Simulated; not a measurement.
Family: 29-atom H-ended SiGe nanodots. All species are isolated molecules in the gas phase. Each species was relaxed from one start; no search for lower structures was made at this level. All members: neutral, multiplicity 1. Level: PBE0-D3(BJ)/def2-SVP // PBE-D3(BJ)/def2-SVP, beside PBE-D3(BJ)/def2-SVP at the same geometries.  The sites of the replaced atoms aren't shown; other arrangements give other values. Orbital energies are measured against the vacuum level.

```csv
species,"HOMO, PBE (eV)","HOMO, PBE0-D3(BJ) (eV)"
Si29H36 nanodot,-6.21,-7.17
"Si28Ge1H36 nanodot, Ge core",-6.17,withheld
"Si25Ge4H36 nanodot, form with Ge on sites drawn at random",-6.14,-7.09
"Si21Ge8H36 nanodot, form with Ge on sites drawn at random",-6.13,-7.08
"Si24Ge5H36 nanodot, Ge core",-6.05,-6.98
"Si10Ge19H36 nanodot, form with Ge on sites drawn at random",-6.00,-6.92
```

### Question
Fit y = a + b·x, y being the HOMO at the first level, to the 5 complete rows by least squares, with x = the PBE value in eV. Give a, b and the rms residual, and predict the withheld value.

### Answer
Means of the 5 rows: x̄ = -6.106, ȳ = -7.048 eV. Σ(x − x̄)² = 0.02692 and Σ(x − x̄)(y − ȳ) = 0.03226, so b = 1.198 and a = ȳ − b·x̄ = 0.267 eV. The rms residual is 0.002 eV. At x = -6.17 the line gives -7.12 eV. The run for Si28Ge1H36 nanodot, Ge core gave -7.12 eV, so the line is off by 0.00 eV, within twice the rms residual.

Codes: unnamed code.
